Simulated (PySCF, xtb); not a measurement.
CH4ClFOSi2, SMILES O=C([SiH3])[Si@@H](F)Cl. One conformer was computed; it need not be the lowest.

Harmonic wavenumbers (cm⁻¹) from GFN2-xTB run with xtb at its own minimum, in rising order: 24, 74, 87, 102, 179, 246, 326, 337, 420, 520, 534, 565, 628, 639, 751, 754, 758, 798, 846, 1679, 2274, 2290, 2326, 2406.

Question: What does PBE-D3(BJ)/def2-SVP (PySCF) give at its own minimum? (The exact figures need the calculation; the answer reports its results.)

Answer: 18, 68, 89, 99, 212, 246, 310, 358, 405, 538, 566, 618, 731, 781, 824, 865, 891, 900, 902, 1676, 2163, 2183, 2193, 2210. Paired by order, the mean absolute difference is 61 cm⁻¹ and the zero-point energies are 28.0 and 28.4 kcal/mol.
